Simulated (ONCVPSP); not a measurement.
PBE ONCV dataset for indium, fully relativistic all-electron reference.

Input for ONCVPSP 4.0.1:

```
# ATOM AND REFERENCE CONFIGURATION
# atsym  z   nc   nv     iexc    psfile
  In 49.00    8    3        4      upf
#
#   n    l    f
    1    0    2.00
    2    0    2.00
    2    1    6.00
    3    0    2.00
    3    1    6.00
    3    2   10.00
    4    0    2.00
    4    1    6.00
    4    2   10.00
    5    0    1.75
    5    1    1.25
#
# PSEUDOPOTENTIAL AND OPTIMIZATION
# lmax
    2
#
#   l,   rc,      ep,       ncon, nbas, qcut
    0    1.60    0.00    4    7    4.30
    1    2.70    0.00    5    9    3.00
    2    1.80    0.00    4    9    8.00
#
# LOCAL POTENTIAL
# lloc, lpopt,  rc(5),   dvloc0
    4    5    1.00    4.00
#
# VANDERBILT-KLEINMAN-BYLANDER PROJECTORs
# l, nproj, debl
    0    2    0.40
    1    3    0.40
    2    2    3.60
#
# MODEL CORE CHARGE
# icmod, fcfact, rcfact
    3    4.00    1.50
#
# LOG DERIVATIVE ANALYSIS
# epsh1, epsh2, depsh
   -2.00    5.00    0.02
#
# OUTPUT GRID
# rlmax, drl
    6.00    0.01
#
# TEST CONFIGURATIONS
# ncnf
    4
# nvcnf
#   n    l    f
    3
    4    2   10.00
    5    0    2.00
    5    1    1.00
#
    3
    4    2   10.00
    5    0    2.00
    5    1    0.00
#
    3
    4    2   10.00
    5    0    1.00
    5    1    0.00
#
    3
    4    2   10.00
    5    0    1.00
    5    1    1.00
#
```

Command:

```bash
oncvpspr.x < In.dat > In.out
```

Resulting log (shortened: citation, most of the input echo, consistency checks and plot data are left out):

```
ONCVPSP  (Optimized Norm-Conservinng Vanderbilt PSeudopotential)
relativistic version 4.0.1

#   n    l    f        energy (Ha)
    1    0    2.00    -1.0193240D+03
    2    0    2.00    -1.5259178D+02
    2    1    6.00    -1.3454701D+02    -1.4229661D+02
    3    0    2.00    -2.8970002D+01
    3    1    6.00    -2.3416665D+01    -2.4816460D+01
    3    2   10.00    -1.5786442D+01    -1.6073214D+01
    4    0    2.00    -4.4103032D+00
    4    1    6.00    -2.8100516D+00    -3.0543523D+00
    4    2   10.00    -6.8689823D-01    -7.1852448D-01
    5    0    1.75    -3.1124084D-01
    5    1    1.25    -9.5842040D-02    -1.0722990D-01

Reference configufation results
  iterations    22
  all-electron total energy (Ha)   -5.88316196D+03

Begin loop to  construct optimized pseudo wave functions
and semi-local pseudopoentials for all angular momenta

   Wellstate for l =  0  n =  6 kap= -1
     eigenvalue =   0.0888
     asymptotic potential =   0.5888
     half-point radius = 10.3041

Calculating optimized projector #   1

 for l=   0

    Fraction of norm inside rc  0.116357
    Optimizing pswf for qcut=   4.29 a_B^-1,  ecut=   9.19 Ha

optimize: ERROR ps0norm > uunorm, code will stop
```

The run stopped because the continuity conditions at rc already need more norm inside rc than the all-electron wave has, so norm conservation cannot be met.

The run took about 0.29 s on one core of a shared server CPU.
